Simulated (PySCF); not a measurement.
How methods differ on the excitation energy of Rn

Rn [Rn] (1S) → Rn [Xe] 4f14 5d10 6s1 6p6 6d1 (3D), as a difference of total energies. Computed with PySCF 2.14 in aug-cc-pV5Z-PP with ECP60MDF (8s8p6d4f3g2h, 139 functions), with a scalar-relativistic core potential. The calculations carry no spin-orbit coupling.

| method | excitation energy (eV) |
| --- | --- |
| UHF | 26.649 |
| M06 | 24.506 |
| BP86 | 24.221 |
| BLYP | 24.123 |

The upper state lies above the first ionisation limit, where it may autoionise and the basis confines it.

The promoted electron is Rydberg-like, and one or two diffuse shells describe it only roughly, which tends to raise the upper state.
